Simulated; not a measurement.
Compare A (`C/C=C/C(=O)OC`) with its isomer B (`C=C(C)C(=O)OC`).

Calculated with an electronic-structure code (gas phase, PBE0-D4/def2-TZVP geometries, no zero-point term in ΔE). CCSD(T)/CBS adds triple-zeta CCSD(T) − MP2 to the extrapolated MP2 energy (def2 sets, frozen cores). DFT in def2-TZVPP. B3LYP here is the variant with VWN-RPA as its local correlation; programs differ in this. Each species was taken in one conformer, which may not be the lowest.

Which isomer does CCSD(T)/CBS put lower? Give the gap. (Best estimate.)

The program gave: A, by 0.9 kcal/mol.

Give E(B) − E(A) in kcal/mol with PBE0-D4, CCSD/def2-TZVPP, B3LYP-D4, B2PLYP, PBE-D4, B3LYP, r2SCAN-D4. (Estimate.)

The program gave: PBE0-D4 1.8, CCSD/def2-TZVPP 1.1, B3LYP-D4 1.7, B2PLYP 1.8, PBE-D4 1.8, B3LYP 2.6, r2SCAN-D4 1.7. None reverses the order clearly.

Largest T1 diagnostic: 0.014.

In def2-TZVPP, CCSD(T) changes the Hartree–Fock value by −2.0 kcal/mol (the triples alone add −0.3 kcal/mol) and MP2 changes it by −2.2 kcal/mol. The D4 term adds −0.9 kcal/mol with B3LYP and −0.5 kcal/mol with PBE0; it sums over pairs of atoms, weighted by their polarisabilities, and B3LYP, whose exchange is more repulsive, gets the larger term.

Wall times of runs on species here (15 atoms): r2SCAN-D4/def2-TZVPP single point (2 runs), 4.5 to 5.5 s each; PBE0-D4/def2-TZVP vibrational analysis, 4.3 min. They ran on one NVIDIA H100 GPU, with 2 threads of AMD EPYC 7R13. The hosts and some GPUs were shared, so the times are rough. The program was a development build.
